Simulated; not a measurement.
Results of a calculation; reference values are marked as such.
Neutral meitnerium, 109 electrons, occupied as [Rn] 5f14 6d6 7s2 7d1 (a chosen configuration; the ground configuration is not known). Level of theory: scalar-relativistic Kohn-Sham, LDA (Slater exchange, Perdew-Zunger correlation), spin-polarised, spherical densities, point nucleus; open shells are filled with parallel spins first (spin-orbit coupling, left out, can overturn this in heavy ions) (a radial shooting solver on a logarithmic mesh with Libxc functionals).

Unscreened Slater integrals over Kohn-Sham orbitals (eV). They are taken over the spin-up orbitals.

integral      value
F0(7d,7d)    2.4907
F2(7d,7d)    1.3252
F4(7d,7d)   0.87030
F0(7d,6d)    3.2275
F2(7d,6d)   0.31380
F4(7d,6d)  0.095596
G0(7d,6d)  0.048446
G2(7d,6d)  0.058822
G4(7d,6d)  0.046933
F0(7d,7s)    3.2016
G2(7d,7s)  0.066702
F0(6d,6d)    13.207
F2(6d,6d)    6.9797
F4(6d,6d)    4.6489
F0(6d,7s)    10.998
G2(6d,7s)    4.0419
F0(7s,7s)    9.8502

Derived for the open shells (J is the average intra-shell exchange parameter used in DFT+U). 6d: Racah B = F2/49 - 5 F4/441 = 0.08973 eV, C = 35 F4/441 = 0.3690 eV, C/B = 4.11, F4/F2 = 0.666, J = (F2 + F4)/14 = 0.8306 eV. 7d: Racah B = F2/49 - 5 F4/441 = 0.01718 eV, C = 35 F4/441 = 0.06907 eV, C/B = 4.02, F4/F2 = 0.657, J = (F2 + F4)/14 = 0.1568 eV.

The run behind this took 0.54 s of wall time on one thread (processor not recorded).
